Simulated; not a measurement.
Values are calculated unless marked as measured or tabulated.
Species: Pm2+. Configuration: [Xe] 4f5.

Level of theory: Dirac Kohn-Sham, PBE, spin-unpolarised, spherical densities, finite nucleus; open shells fill j = l - 1/2 first; Fermi nuclear charge, rms radius 4.962 fm (a radial shooting solver on a logarithmic mesh with Libxc functionals).

Energy parts (hartree):
total: -10025.9637
kinetic: 10840.1553
electron-nucleus: -24502.2952
Hartree: 3865.5829
exchange-correlation: -229.4068

Orbitals (lengths in bohr, moments of r in powers of bohr; r(90%) holds 90 % of the orbital's charge):
orbital  occ.  eigenvalue (hartree)   <1/r>  r(90%)      <r^4>
1s1/2       2             -1653.253   67.42  0.0419  1.418e-06
2s1/2       2             -269.0693   15.99   0.153  0.0002288
2p1/2       2             -254.8395   15.97   0.136  0.0001427
2p3/2       4             -234.2514   14.30   0.144  0.0001825
3s1/2       2             -59.03501   5.804   0.382   0.009086
3p1/2       2             -52.93174   5.718   0.375   0.008353
3p3/2       4             -48.79179   5.297   0.393    0.01005
3d3/2       4             -38.18200   5.169   0.366   0.007465
3d5/2       6             -37.28480   5.063   0.371   0.007906
4s1/2       2             -12.11389   2.414   0.852     0.2296
4p1/2       2              -9.79185   2.308   0.885     0.2657
4p3/2       4              -8.88920   2.167   0.927     0.3191
4d3/2       4              -5.07041   1.946    1.03     0.4797
4d5/2       6              -4.91008   1.911    1.04     0.5093
5s1/2       2              -2.01757  0.9224    2.07      8.048
5p1/2       2              -1.39706  0.8107    2.37      13.62
5p3/2       4              -1.27591  0.7618    2.50      16.89
4f5/2       5              -0.56161   1.317    1.82      6.430
4f7/2       0              -0.54427   1.300    1.85      6.981

The highest occupied level is 4f5/2 at -15.282 eV. The electron density at the nucleus is 4.927e+05 e/bohr^3. For comparison, the ionisation energy in NIST's Atomic Spectra Database is 22.4 eV (semi-empirical). In exact Kohn-Sham theory the highest level is minus the ionisation energy, but local and semilocal functionals leave it too shallow, through self-interaction and a potential that decays too fast; potentials with the right tail come closer. Summed over all electrons, <r^2> = 41.41 bohr^2, which gives a Langevin (diamagnetic) susceptibility term of -32.8 x 10^-6 cm^3/mol. The density falls to 0.001 e/bohr^3 at r = 3.57 bohr.

Beside tabulated values, note that spin-unpolarised runs miss the spin-polarisation part of the exchange energy of open shells.

Run time: the run behind this took 0.19 s on one thread (processor not recorded).
